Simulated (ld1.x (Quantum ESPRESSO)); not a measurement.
Cd (Z = 48): RRKJ pseudisation with PBE, fully relativistic reference atom.

```json
{"Element": "Cd (Z = 48)", "Generator": "ld1.x (Quantum ESPRESSO) 7.5", "Type": "norm-conserving RRKJ (Kleinman–Bylander form)", "Functional": "PBE", "Relativity": "fully relativistic", "Frozen core": "[Kr]", "Valence charge": "12", "Reference configuration": "4d10 5s2 5p0", "Partial waves": "5s (bound): rc 2.30 bohr; 5p (bound, empty): rc 3.30 bohr; 4d (bound): rc 1.20 bohr", "Local potential": "the d channel", "Core correction": "none", "rho0": "0.001"}
```

Open shells are filled in proportion to 2j + 1 (rel_dist='average').

All-electron outer shells of the reference configuration (PBE, scalar-relativistic, ld1.x):

```tsv
shell	level (eV)	outermost node (bohr)	outermost maximum (bohr)
4s	-105.92	0.43	0.79
4p	-66.97	0.43	0.84
4d	-11.73	0.42	0.98
5s	-5.66	1.07	2.35
5p	-1.18	1.20	3.33
```

Task: Does the generator finish with these settings?

Result: Yes, a potential is produced.

Task: Estimate the cutoffs (Ry, on a coarse ladder) from which the occupation-weighted sum of valence levels, in a spherical-Bessel basis at the reference potential, stays within 10 and 1 mRy of its value at 400 Ry.

Result: 90 Ry and 100 Ry.

Task: What does a ghost test show?

Result: Ghost states, extra bound levels that the all-electron valence spectrum of the same l lacks: s at -171.9 eV, p3/2 at -55.9 eV, p1/2 at -48.8 eV. A true bound ghost makes a file unfit for plane-wave use.

Task: Which valence shell sets the plane-wave cutoff?

Result: 4d: its level needs 90 Ry to come within 1 mRy, against 25 Ry for 5s.

Task: Tests: 4d10 5s1 5p0; 4d10 5s0 5p0; 4d9 5s0 5p0; 4d10 5s1 5p1; 4d9 5s2 5p0; 4d10 5s0 5p2; 4d10 5s1.5 5p0. Which has the largest error in its energy relative to the reference configuration, and how large is it?

Result: 4d9 5s0 5p0, with +147 meV (all-electron minus pseudo) on +64.41 eV.

The calculation behind this took 1.5 s of wall time on one thread (processor not recorded).
